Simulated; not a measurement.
The numbers below are computed, except where a source is named.
Species: Ra4+. Configuration: [Hg] 6p4 (the NIST ground configuration).

Code: a radial shooting solver on a logarithmic mesh with Libxc functionals. Model: Dirac Kohn-Sham, BLYP, spin-unpolarised, spherical densities, finite nucleus; open shells fill j = l - 1/2 first; Fermi nuclear charge, rms radius 5.7211 fm.

Energy parts (eV):
total: -681281.51
kinetic: 815234.20
electron-nucleus: -1738493.85
Hartree: 253995.07
exchange-correlation: -12016.93

Orbitals (lengths in bohr, moments of r in powers of bohr; <r^-3> diverges for s and p1/2; r(max) is where P^2 peaks):
orbital  occ.  eigenvalue (eV)      <r>   <1/r>    r(max)  <r^-3>  small-component weight
1s1/2       2        -103946.2  0.01457   113.4  0.008784       -                1.15e-01
2s1/2       2        -19115.45  0.06046   28.42   0.05190       -                2.68e-02
2p1/2       2        -18421.49  0.04921   28.39   0.03743       -                2.70e-02
2p3/2       4        -15345.72  0.05889   21.65   0.04585   30090                2.32e-02
3s1/2       2        -4768.325   0.1572   10.38    0.1462       -                9.14e-03
3p1/2       2        -4450.025   0.1480   10.30    0.1356       -                9.10e-03
3p3/2       4        -3749.937   0.1655   8.524    0.1525    7320                8.00e-03
3d3/2       4        -3232.080   0.1431   8.426    0.1177    1296                7.89e-03
3d5/2       6        -3086.868   0.1484   8.052    0.1222    1022                7.60e-03
4s1/2       2        -1196.985   0.3438   4.439    0.3265       -                3.25e-03
4p1/2       2        -1055.023   0.3429   4.331    0.3229       -                3.16e-03
4p3/2       4        -876.7589   0.3786   3.719    0.3561    1879                2.73e-03
4d3/2       4        -646.8002   0.3779   3.533    0.3449   308.4                2.52e-03
4d5/2       6        -613.6815   0.3888   3.402    0.3547   237.0                2.42e-03
4f5/2       6        -312.6390   0.3850   3.112    0.3058   56.32                2.07e-03
4f7/2       8        -304.4039   0.3906   3.063    0.3102   52.99                2.03e-03
5s1/2       2        -277.6503   0.7321   1.928    0.6896       -                9.85e-04
5p1/2       2        -224.7184   0.7674   1.815    0.7137       -                8.95e-04
5p3/2       4        -185.4837   0.8484   1.591    0.7863   411.1                7.55e-04
5d3/2       4        -108.3722   0.9751   1.357    0.8670   53.12                5.71e-04
5d5/2       6        -102.7707    1.005   1.309    0.8921   40.25                5.41e-04
6s1/2       2         -69.2175    1.628  0.8101     1.501       -                2.34e-04
6p1/2       2         -54.3222    1.811  0.7206     1.647       -                1.89e-04
6p3/2       2         -47.6462    2.004  0.6410     1.827   69.67                1.57e-04

The highest occupied level is 6p3/2 at -47.646 eV. The density falls to 0.001 e/bohr^3 at r = 3.55 bohr. For comparison, the ionisation energy in NIST's Atomic Spectra Database is 53 eV (theoretical). In exact Kohn-Sham theory the highest level is minus the ionisation energy, but local and semilocal functionals leave it too shallow, through self-interaction and a potential that decays too fast; potentials with the right tail come closer. Summed over all electrons, <r^2> = 45.06 bohr^2, which gives a Langevin (diamagnetic) susceptibility term of -35.7 x 10^-6 cm^3/mol. The electron density at the nucleus is 4.436e+06 e/bohr^3.

Beside tabulated values, note that spin-unpolarised runs miss the spin-polarisation part of the exchange energy of open shells.

Run time: the run behind this needed 0.14 s of wall time on one thread (processor not recorded).
